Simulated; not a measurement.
A set of 12 reactions (group exchange), with CCSD(T)/CBS values in kJ/mol:

```json
{"reaction": "`BOC#CS` + `CNC` → `CNCC#CS` + `BO`", "ΔE": "-98.5"}
{"reaction": "`[CH3][Al]([CH3])[TeH]` + `O[SiH](O)O` → `O[Si](O)(O)[TeH]` + `[CH3][AlH][CH3]`", "ΔE": "80.6"}
{"reaction": "`SC[TeH]` + `C[SiH2]N` → `C[SiH](N)[TeH]` + CH₃SH", "ΔE": "-107.0"}
{"reaction": "`[NH2][GeH2][CH]=O` + `COC` → `[NH2][GeH3]` + `COCC=O`", "ΔE": "-11.5"}
{"reaction": "`O=C[CH2][GeH3]` + `ClB(Cl)Cl` → `Cl[B](Cl)[GeH3]` + `O=CCCl`", "ΔE": "142.3"}
{"reaction": "`O[CH2][SnH2][OH]` + SiH₄ → `[OH][SnH2][CH2][SiH3]` + H₂O", "ΔE": "-124.6"}
{"reaction": "`[OH][In]([SH])[Br]` + `FCCCCl` → `[OH][In]([Cl])[Br]` + `FCCCS`", "ΔE": "-25.0"}
{"reaction": "`BC(=O)CCl` + `FCC[SiH3]` → `BC(F)C[SiH3]` + `O=CCCl`", "ΔE": "8.2"}
{"reaction": "`[OH][Ga]([SH])[O][SiH3]` + `C[SiH](O)F` → `O[SiH](F)C[SiH3]` + `[OH][Ga]([OH])[SH]`", "ΔE": "97.9"}
{"reaction": "`[CH3][Al]([CH3])[TeH]` + `CC(O)O` → `CC(O)(O)[TeH]` + `[CH3][AlH][CH3]`", "ΔE": "181.7"}
{"reaction": "`NBOCF` + `NCS` → `NBC(N)S` + `OCF`", "ΔE": "111.6"}
{"reaction": "`O=[CH][AlH][OH]` + CH₄ → `[CH3][AlH][CH]=O` + H₂O", "ΔE": "146.4"}
```

Isolated molecules relaxed with PBE0-D4/def2-TZVP; ΔE leaves out vibrations. CCSD(T)/CBS adds triple-zeta CCSD(T) − MP2 to the extrapolated MP2 energy (def2 sets, frozen cores). This one scheme is used for every species. DFT in def2-TZVPP. B3LYP here is the variant with VWN-RPA as its local correlation; programs differ in this. def2 core potentials past Kr. For Br, Ga, Ge, In, Sn, Te outer-core shells are correlated without core-valence functions, which leaves a few kJ/mol of doubt a bond. Scalar relativity is left out up to krypton. Each species was taken in one conformer, which may not be the lowest. Close contacts that the SMILES don't draw, and that count in the energies: Cl···B 2.37 Å in `BC(=O)CCl`.

(1) Give the mean, mean absolute and largest difference (level minus CCSD(T)/CBS, kJ/mol) for: r2SCAN-D4, PBE0-D4, ωB97M-V, PBE, r2SCAN, PBE0, B3LYP, HF/def2-TZVPP, MP2/def2-TZVPP, CCSD/def2-TZVPP, MP2/def2-QZVPP, SCS-MP2/def2-QZVPP, HF/CBS(def2), CCSD/CBS(def2). (An estimate is asked.)

The largest T1 diagnostic in the set is 0.015, for `O=[CH][AlH][OH]` (customary mark 0.02).

CCSD(T)/CBS is a level of theory with its own doubt, and the functionals carry their triple-zeta basis error, so these figures describe this set and don't rank the functionals.

Answers

(1) The calculation gave: 
```
             level  mean  mean absolute  largest
         r2SCAN-D4   1.6            4.7      8.9
           PBE0-D4  -0.4            5.0      9.4
           ωB97M-V   0.6            3.2      9.9
               PBE   1.0            7.5     17.9
            r2SCAN   2.0            4.9     10.0
              PBE0   1.1            4.9     13.0
             B3LYP   5.3            6.4     24.8
     HF/def2-TZVPP   8.1           13.0     26.5
    MP2/def2-TZVPP   1.4            3.1     14.3
   CCSD/def2-TZVPP   2.5            3.1      8.9
    MP2/def2-QZVPP   0.5            3.1     12.7
SCS-MP2/def2-QZVPP   2.2            2.8      6.9
      HF/CBS(def2)   8.1           13.1     25.5
    CCSD/CBS(def2)   0.9            1.9      5.3
```

Wall times of runs on species here (3 to 13 atoms): PBE0-D4/def2-TZVPP single point (44 runs), 0.2 to 6.5 s each on 2 to 4 threads; B97M-V/def2-TZVPP single point (33 runs), 0.55 to 19 s each on 2 to 4 threads; wB97M-V/def2-TZVPP single point (44 runs), 0.55 to 21 s each on 2 to 4 threads; MP2/def2-QZVPP single point (36 runs), 4.3 to 50 s each on 2 to 4 threads, plus one NVIDIA H100 GPU for one of the runs; PBE0-D4/def2-TZVP relaxation (44 runs), 0.8 s to 2.3 min each on 2 to 4 threads, plus one NVIDIA H100 GPU for 2 of the runs; PBE0-D4/def2-TZVP vibrational analysis (33 runs), 0.8 s to 5.4 min each on 2 to 4 threads. They ran on various AMD EPYC, Arm Neoverse and Intel Xeon processors (where recorded). Some hosts and some GPUs were shared, so the times are rough. The program was a development build.
